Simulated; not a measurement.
Ti III, configuration [Ne] 3s2 3p4 3d4 (not the ground configuration). Method: Dirac Kohn-Sham, BLYP, spin-unpolarised, spherical densities, point nucleus; open shells are shared between the two j in proportion to 2j + 1; computed with a radial shooting solver on a logarithmic mesh with Libxc functionals.

Radial electron density D(r) = 4 pi r^2 rho(r):

r (bohr)  D(r) (e/bohr)
0.006908          3.343
0.007788          4.076
0.008781          4.945
0.009981          6.039
0.01125           7.237
0.01269           8.612
0.01442           10.28
0.01626           12.01
0.01833           13.91
0.02067           15.91
0.02349           18.12
0.02649           20.16
0.02986           22.07
0.03394           23.85
0.03827           25.13
0.04315           25.92
0.04904           26.14
0.05529           25.72
0.06234           24.74
0.07029           23.37
0.07989           21.72
0.09007           20.34
0.1016            19.45
0.1154            19.33
0.1301            20.15
0.1467            21.77
0.1668            24.03
0.188             26.09
0.212             27.46
0.239             27.62
0.2717            26.11
0.3063            23.21
0.3454            19.34
0.3925            14.97
0.4426            11.48
0.499             9.150
0.5672            8.155
0.6395            8.346
0.721             9.056
0.8129            9.654
0.9239            9.656
1.042             8.906
1.175             7.573
1.335             5.844
1.505             4.255
1.697             2.906
1.929             1.822
2.175             1.120
2.452            0.6589
2.765            0.3691
3.142            0.1856
3.543           0.08932
3.994           0.03849
4.54            0.01348
5.119          0.004278

D(r) has 3 maxima, at r = 0.0479, 0.228, 0.867 bohr, and minima at 0.110, 0.586 bohr, inside which lie 2.15, 10.61 electrons.

The run behind this needed 0.12 s (wall time) on one thread (processor not recorded).
